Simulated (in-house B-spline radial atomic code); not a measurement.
Checks on a self-consistent run for the francium ion Fr⁴⁺, [Kr] 4d10 4f14 5s1 5p6 5d10 6s2 6p4. Computed with an all-electron radial atomic-structure program (B-spline basis): Dirac-Hartree-Fock, average of configuration, Fermi nucleus of rms radius 5.6951 fm.

| orbital | q | ε (Eh) | <1/r> | <r²> | small-component weight |
| --- | --- | --- | --- | --- | --- |
| 1s1/2 | 2 | -3744.49901 | 111.259 | 0.000305664 | 0.11186 |
| 2s1/2 | 2 | -692.47350 | 27.8217 | 0.00454212 | 0.026102 |
| 2p1/2 | 2 | -665.48166 | 27.7318 | 0.00317328 | 0.02618 |
| 2p3/2 | 4 | -558.42692 | 21.3538 | 0.00434251 | 0.022618 |
| 3s1/2 | 2 | -175.15856 | 10.1839 | 0.0293215 | 0.0088947 |
| 3p1/2 | 2 | -162.98124 | 10.0812 | 0.0265507 | 0.0088327 |
| 3p3/2 | 4 | -138.41022 | 8.41078 | 0.0327256 | 0.0078055 |
| 3d3/2 | 4 | -118.90056 | 8.29289 | 0.0248255 | 0.0076608 |
| 3d5/2 | 6 | -113.82334 | 7.93666 | 0.0264866 | 0.0073916 |
| 4s1/2 | 2 | -45.41577 | 4.32939 | 0.138361 | 0.0031161 |
| 4p1/2 | 2 | -40.01030 | 4.2241 | 0.13901 | 0.0030261 |
| 4p3/2 | 4 | -33.70757 | 3.67162 | 0.16674 | 0.0026633 |
| 4d3/2 | 4 | -24.93843 | 3.47882 | 0.169485 | 0.0024492 |
| 4d5/2 | 6 | -23.75439 | 3.3552 | 0.178779 | 0.002351 |
| 4f5/2 | 6 | -12.22928 | 3.04979 | 0.18145 | 0.0019881 |
| 4f7/2 | 8 | -11.94150 | 3.00332 | 0.186408 | 0.0019479 |
| 5s1/2 | 1 | -11.09065 | 1.84933 | 0.639126 | 0.00090161 |
| 5p1/2 | 2 | -8.85863 | 1.74334 | 0.700575 | 0.00082183 |
| 5p3/2 | 4 | -7.48975 | 1.54472 | 0.841918 | 0.00070295 |
| 5d3/2 | 4 | -4.37941 | 1.32723 | 1.11243 | 0.00054152 |
| 5d5/2 | 6 | -4.17740 | 1.28169 | 1.17886 | 0.00051245 |
| 6s1/2 | 2 | -2.78571 | 0.79302 | 3.11447 | 0.00022627 |
| 6p1/2 | 1.3333 | -2.18109 | 0.707007 | 3.79065 | 0.00018177 |
| 6p3/2 | 2.6667 | -1.93222 | 0.634758 | 4.54682 | 0.00015254 |

Electron-electron repulsion V_ee = 8636.8920 hartree.

Question: What total energy follows from the eigenvalues?

Answer: The eigenvalues count the repulsion twice, so E = Σqε - V_ee = -15658.930 - 8636.892 = -24295.822 hartree; the run printed -24295.822.

Question: Does the Dirac virial theorem hold?

Answer: For a point nucleus E = -2c²Σq·w, with w the small-component weight. Here Σq·w = 0.64647 and c = 137.0360, so the ratio E/(-2c²Σq·w) is 1.000647; the finite nucleus accounts for the departure from 1.

Question: What diamagnetic shielding (Lamb formula) and susceptibility (Langevin formula) do the radii give?

Answer: σ = (α²/3)Σq<1/r> = 710.906/(3·137.036²) = 12619 ppm, and χ = -0.79199×10⁻⁶·Σq<r²> = -36.77×10⁻⁶ cm³/mol with Σq<r²> = 46.425 bohr². Both are non-relativistic formulas without the paramagnetism of open shells; for so heavy an element the full relativistic shielding is larger by tens of per cent and can be twice as large.

Cost: the run behind this took 1.5 s of wall time on one thread (processor not recorded).
